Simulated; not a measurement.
Ga(THF)Et3 (C10H23GaO), 35 atoms. Hardware: 4 threads of Arm Neoverse V1 on a shared host.

Correlated methods freeze 20 core orbitals; core or outer-core shells of Ga are correlated, in sets that lack core-valence functions.

Problem. How many basis functions does each of these runs have, and roughly what does it cost? PBE-D4/def2-SVP, charge 1 doublet, energy, from earlier orbitals; PBE-D4/def2-SVP, charge 0 triplet at the geometry of the charge 0 singlet, energy, from earlier orbitals; RPA@PBE/def2-SVP, charge 0 singlet, energy, from earlier orbitals; PBE-D4/def2-TZVP, charge 0 singlet, energy, from earlier orbitals; PBE-D4/def2-SVP, charge 0 singlet, relaxation, 6 steps; PBE0-D4/def2-TZVP, charge 0 singlet, energy and forces, from earlier orbitals; r2SCAN-D4/def2-SVP, charge 0 triplet at the geometry of the charge 0 singlet, energy, from earlier orbitals; r2SCAN-D4/def2-TZVP, charge 0 singlet, energy, from earlier orbitals; PBE0-D4/def2-SVP, charge 0 triplet at the geometry of the charge 0 singlet, energy; PBE0-D4/def2-SVP, charge 0 singlet, energy, from earlier orbitals; PBE0-D4/def2-SVP, charge 1 doublet, energy, from earlier orbitals; PBE0-D4/def2-SVP, charge 1 doublet at the geometry of the charge 0 singlet, energy.

Solution. Other jobs shared the machine, so times can vary by a factor of up to 3.

```
                                                                                                        run  functions  fitting or Cholesky vectors  wall time  peak host memory (GiB)
                                           PBE-D4/def2-SVP, charge 1 doublet, energy, from earlier orbitals        301                         3412       16 s                    0.79
                                          PBE-D4/def2-TZVP, charge 0 singlet, energy, from earlier orbitals        527                         3331       16 s                     1.7
                                          PBE0-D4/def2-SVP, charge 0 singlet, energy, from earlier orbitals        301                         3446       19 s                     2.2
   PBE-D4/def2-SVP, charge 0 triplet at the geometry of the charge 0 singlet, energy, from earlier orbitals        301                         3412       24 s                    0.82
                                          PBE0-D4/def2-SVP, charge 1 doublet, energy, from earlier orbitals        301                         3121       26 s                     1.9
                                          RPA@PBE/def2-SVP, charge 0 singlet, energy, from earlier orbitals        301                         3124       26 s                     1.3
                                       r2SCAN-D4/def2-TZVP, charge 0 singlet, energy, from earlier orbitals        527                         3331       30 s                     1.8
                                                     PBE-D4/def2-SVP, charge 0 singlet, relaxation, 6 steps        301                         3412       41 s                    0.68
r2SCAN-D4/def2-SVP, charge 0 triplet at the geometry of the charge 0 singlet, energy, from earlier orbitals        301                         3412       52 s                    0.99
                         PBE0-D4/def2-SVP, charge 0 triplet at the geometry of the charge 0 singlet, energy        301                         3124       54 s                     2.1
                              PBE0-D4/def2-TZVP, charge 0 singlet, energy and forces, from earlier orbitals        527                         3376       72 s                     3.7
                         PBE0-D4/def2-SVP, charge 1 doublet at the geometry of the charge 0 singlet, energy        301                         3124       96 s                     2.3
```
